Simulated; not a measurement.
All-electron atom: Yb2+ in [Xe] 4f14.

Method: Dirac Kohn-Sham, PBE, spin-unpolarised, spherical densities, finite nucleus; Fermi nuclear charge, rms radius 5.3108 fm; computed with a radial shooting solver on a logarithmic mesh with Libxc functionals.

Energy parts (eV):
| part | energy |
|---|---|
| total | -382961.98 |
| kinetic | 425321.98 |
| electron-nucleus | -949928.34 |
| Hartree | 149653.22 |
| exchange-correlation | -8008.84 |

Orbitals (lengths in bohr, moments of r in powers of bohr; <r^-3> diverges for s and p1/2):
| orbital | occ. | eigenvalue (eV) | <r^4> | <r> | <r^-3> | <1/r> |
|---|---|---|---|---|---|---|
| 1s1/2 | 2 | -61164.80 | 7.560e-07 | 0.01966 | - | 80.61 |
| 2s1/2 | 2 | -10369.12 | 0.0001156 | 0.08275 | - | 19.46 |
| 2p1/2 | 2 | -9892.197 | 0.00007038 | 0.06872 | - | 19.44 |
| 2p3/2 | 4 | -8845.183 | 0.00009809 | 0.07622 | 13470 | 16.69 |
| 3s1/2 | 2 | -2348.315 | 0.004344 | 0.2163 | - | 7.134 |
| 3p1/2 | 2 | -2137.566 | 0.003875 | 0.2061 | - | 7.051 |
| 3p3/2 | 4 | -1915.329 | 0.004959 | 0.2201 | 2976 | 6.345 |
| 3d3/2 | 4 | -1556.236 | 0.003443 | 0.1935 | 509.4 | 6.234 |
| 3d5/2 | 6 | -1507.679 | 0.003714 | 0.1978 | 441.4 | 6.063 |
| 4s1/2 | 2 | -473.6491 | 0.1055 | 0.4879 | - | 2.985 |
| 4p1/2 | 2 | -388.3229 | 0.1176 | 0.4957 | - | 2.874 |
| 4p3/2 | 4 | -338.0391 | 0.1514 | 0.5281 | 673.2 | 2.629 |
| 4d3/2 | 4 | -197.6428 | 0.2079 | 0.5536 | 99.11 | 2.406 |
| 4d5/2 | 6 | -188.4909 | 0.2259 | 0.5651 | 84.20 | 2.346 |
| 4f5/2 | 6 | -18.3530 | 2.204 | 0.7695 | 12.70 | 1.753 |
| 4f7/2 | 8 | -17.0333 | 2.593 | 0.7902 | 12.04 | 1.719 |
| 5s1/2 | 2 | -69.5754 | 4.072 | 1.208 | - | 1.105 |
| 5p1/2 | 2 | -46.5284 | 7.053 | 1.363 | - | 0.9679 |
| 5p3/2 | 4 | -40.3985 | 9.766 | 1.476 | 80.00 | 0.8819 |

The highest occupied level is 4f7/2 at -17.033 eV. The electron density at the nucleus is 1.027e+06 e/bohr^3. For comparison, the ionisation energy in NIST's Atomic Spectra Database is 25.05 eV (semi-empirical). In exact Kohn-Sham theory the highest level is minus the ionisation energy, but local and semilocal functionals leave it too shallow, through self-interaction and a potential that decays too fast; potentials with the right tail come closer. Summed over all electrons, <r^2> = 36.15 bohr^2, which gives a Langevin (diamagnetic) susceptibility term of -28.6 x 10^-6 cm^3/mol. The density falls to 0.001 e/bohr^3 at r = 3.30 bohr.

Time and hardware: the run behind this took 0.16 s on one thread (processor not recorded).
